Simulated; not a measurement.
Polarisabilities and homonuclear dispersion coefficients (atomic units). All-electron calculation, scalar-relativistic Kohn-Sham, PBE, spin-unpolarised, spherical densities, finite nucleus; Fermi nuclear charge, rms radius of each element as measured or else 0.836 A^(1/3) + 0.57 fm. Program: a radial shooting solver on a logarithmic mesh with Libxc functionals. Response by self-consistent Sternheimer equations with the Hartree and adiabatic LDA kernel, the relativistic mass of each level held fixed and spin-orbit coupling left out. "Uncoupled" leaves out the induced potential. Quadrupole and octupole values are given only where no p, d or f shell is open.

Kr: configuration [Kr]; alpha1 (bohr^3) 18.15; alpha1, uncoupled 27.83; alpha2 (bohr^5) 113.0; alpha3 (bohr^7) 1566; C6 141.1; C8 4596; recommended alpha1 16.78 +/- 0.02
Rb+: configuration [Kr]; alpha1 (bohr^3) 9.471; alpha1, uncoupled 14.84; alpha2 (bohr^5) 38.74; alpha3 (bohr^7) 340.8; C6 57.56; C8 1284
Sr2+: configuration [Kr]; alpha1 (bohr^3) 5.934; alpha1, uncoupled 9.380; alpha2 (bohr^5) 18.11; alpha3 (bohr^7) 116.6; C6 29.51; C8 502.8
Zr4+: configuration [Kr]; alpha1 (bohr^3) 2.986; alpha1, uncoupled 4.742; alpha2 (bohr^5) 5.937; alpha3 (bohr^7) 24.36; C6 10.75; C8 122.9
Nb5+: configuration [Kr]; alpha1 (bohr^3) 2.273; alpha1, uncoupled 3.607; alpha2 (bohr^5) 3.805; alpha3 (bohr^7) 13.08; C6 7.138; C8 69.44
Mo6+: configuration [Kr]; alpha1 (bohr^3) 1.782; alpha1, uncoupled 2.824; alpha2 (bohr^5) 2.558; alpha3 (bohr^7) 7.515; C6 4.943; C8 41.60
Tc7+: configuration [Kr]; alpha1 (bohr^3) 1.431; alpha1, uncoupled 2.262; alpha2 (bohr^5) 1.785; alpha3 (bohr^7) 4.550; C6 3.536; C8 26.08
Ru8+: configuration [Kr]; alpha1 (bohr^3) 1.170; alpha1, uncoupled 1.845; alpha2 (bohr^5) 1.282; alpha3 (bohr^7) 2.873; C6 2.598; C8 16.96

Recommended values: Schwerdtfeger and Nagle, table of static dipole polarisabilities (2023 update), measured or computed.

Timing: 8 timed runs behind this took 0.5 to 0.54 s of wall time each (median 0.51 s), on one thread (processor not recorded).
